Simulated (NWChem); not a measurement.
```json
[
 {"": "A", "SMILES": "C#CCC(=O)O", "formula": "C4H4O2", "geometry optimised at": "PBE-D3(BJ)/def2-SVP"},
 {"": "B", "SMILES": "FC(F)(F)[SiH3]", "formula": "CH3F3Si", "geometry optimised at": "PBE-D3(BJ)/def2-SVP"},
 {"": "C", "SMILES": "[O]=[Mo](=[S])([Cl])[Cl]", "formula": "MoSOCl2", "geometry optimised at": "PBE0/def2-SVP"},
 {"": "D", "SMILES": "O1C[SiH2][Si@H]1Cl", "formula": "CH5ClOSi2", "geometry optimised at": "B3LYP/6-31G* (spherical d)"}
]
```

**Question.** Rank by dipole moment, lowest first, as NWChem gives it at B3PW91/def2-SVP; def2 core potentials past Kr. Flexible species stand in one conformer each, which need not be the lowest.

**Answer.** C (0.82 D), A (1.09 D), B (2.01 D), D (2.45 D)
